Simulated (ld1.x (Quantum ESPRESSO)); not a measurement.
# silicon (Si): PAW pseudisation with PBE, scalar-relativistic reference atom.

- Element: silicon (Si)
- Generator: ld1.x (Quantum ESPRESSO) 7.5
- Type: PAW
- Functional: PBE
- Relativity: scalar-relativistic
- Frozen core: [Ne]
- Valence charge: 4
- Reference configuration: 3s2 3p2
- Partial waves: 3s (bound): rcut 1.40, rcutus 1.95 bohr; 3s channel at 2.7 Ry: rcut 1.40, rcutus 1.95 bohr; 3p (bound): rcut 1.55, rcutus 2.15 bohr; 3p channel at 2.65 Ry: rcut 1.55, rcutus 2.15 bohr; 3d channel at -0.1 Ry: rcut 1.90, rcutus 2.30 bohr; 3d channel at 1.35 Ry: rcut 1.90, rcutus 2.30 bohr
- Local potential: all-electron potential smoothed inside 1.50 bohr (lloc = -1)
- Core correction: Bessel-smoothed model core inside 1.55 bohr
- Augmentation charge: PSQ, radius 1.30 bohr

All-electron outer shells of the reference configuration (PBE, scalar-relativistic, ld1.x):

| shell | level (eV) | outermost node (bohr) | outermost maximum (bohr) |
| --- | --- | --- | --- |
| 2s | -139.50 | 0.15 | 0.45 |
| 2p | -95.56 | – | 0.39 |
| 3s | -10.81 | 0.72 | 1.80 |
| 3p | -4.08 | 0.72 | 2.17 |

Calculated quality:

* Cutoffs needed: 8 Ry and 15 Ry (the cutoffs (Ry, on a coarse ladder) from which the occupation-weighted sum of valence levels, in a spherical-Bessel basis at the reference potential, stays within 10 and 1 mRy of its value at 400 Ry)
* Ghost test: no extra level below or beside the all-electron valence levels (s, p, d, f tested) (spherical-Bessel basis up to 400 Ry, 20 bohr box)
* Largest excitation error: -56 meV (all-electron minus pseudo) for 3s1 3p0, out of 7 test configurations
* Lowest eigenvalue of the overlap operator: 0.52 (s channel)
* Density cutoff estimated by the generator: 232 Ry

Generation and tests took about 1.5 s on one core of a shared server CPU.
